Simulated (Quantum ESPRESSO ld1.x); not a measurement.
Values are calculated unless marked as measured or tabulated.
The mendelevium ion Md21+, 80 electrons, occupied as [Hg] (the NIST ground configuration). Level of theory: Dirac Kohn-Sham, relativistic LDA (MacDonald-Vosko exchange, VWN5 correlation), spin-unpolarised, spherical densities, point nucleus (ld1.x of Quantum ESPRESSO 7.5).

Radial electron density D(r) = 4 pi r^2 rho(r):

| r (bohr) | D(r) (e/bohr) |
|---|---|
| 0.000863 | 33.10 |
| 0.0009887 | 38.78 |
| 0.001142 | 45.66 |
| 0.001308 | 53.05 |
| 0.001499 | 61.32 |
| 0.001731 | 71.06 |
| 0.001983 | 81.13 |
| 0.002272 | 91.94 |
| 0.002603 | 103.3 |
| 0.003006 | 115.7 |
| 0.003444 | 127.3 |
| 0.003946 | 138.3 |
| 0.004557 | 148.8 |
| 0.005221 | 156.8 |
| 0.005981 | 162.5 |
| 0.006853 | 165.4 |
| 0.007914 | 165.2 |
| 0.009067 | 162.0 |
| 0.01039 | 156.7 |
| 0.012 | 150.2 |
| 0.01374 | 145.0 |
| 0.01575 | 142.8 |
| 0.01804 | 145.3 |
| 0.02083 | 153.8 |
| 0.02387 | 166.6 |
| 0.02735 | 181.3 |
| 0.03158 | 194.3 |
| 0.03618 | 199.7 |
| 0.04146 | 196.2 |
| 0.0475 | 185.1 |
| 0.05485 | 171.2 |
| 0.06284 | 163.9 |
| 0.072 | 167.6 |
| 0.08315 | 181.8 |
| 0.09526 | 195.1 |
| 0.1091 | 196.4 |
| 0.125 | 180.3 |
| 0.1444 | 152.2 |
| 0.1654 | 131.6 |
| 0.1895 | 128.6 |
| 0.2189 | 140.4 |
| 0.2508 | 148.2 |
| 0.2873 | 138.2 |
| 0.3292 | 111.2 |
| 0.3802 | 79.22 |
| 0.4356 | 59.42 |
| 0.499 | 51.33 |
| 0.5763 | 47.20 |
| 0.6603 | 40.39 |
| 0.7564 | 30.06 |
| 0.8667 | 19.37 |
| 1.001 | 10.53 |
| 1.147 | 5.145 |
| 1.314 | 2.112 |
| 1.517 | 0.6344 |
| 1.738 | 0.1484 |
| 1.991 | 0.02389 |
| 2.282 | 0.002482 |
| 2.635 | 0.0001303 |

D(r) has 4 maxima, at r = 0.00731, 0.0368, 0.103, 0.251 bohr, and minima at 0.0157, 0.0644, 0.181 bohr, inside which lie 2.12, 10.76, 30.14 electrons.

Run time: the calculation behind this needed 0.96 s of wall time on one thread of Intel Xeon at 2.6 GHz. The host was shared with other jobs.
